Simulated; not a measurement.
Harmonic frequencies (cm⁻¹) at PBE0-D4/def2-TZVP from the program: 74, 84, 107, 114, 249, 282, 366, 422, 601, 624, 804, 827, 837, 907, 973, 991, 1034, 1066, 1281, 1400, 1457, 1465, 1832, 2351, 3074, 3143, 3194.

Each molecule was computed in one conformer, which needn't be the lowest.

Problem. Which molecule is it?
A. `C[Se][SiH](F)Cl`
B. `CO[Si](N)(F)F`
C. `CC[SiH2]N`
D. `CC(=O)O[SiH](F)F`

Solution. D.

Wall times of runs on species here: PBE0-D4/def2-TZVP vibrational analysis (4 runs), 76 s to 5.1 min each. They ran on 2 to 4 threads of AMD EPYC 7R13 or Arm Neoverse V1 (where recorded), plus one NVIDIA H100 GPU for one of the runs. Some shared hosts and GPUs; development build.
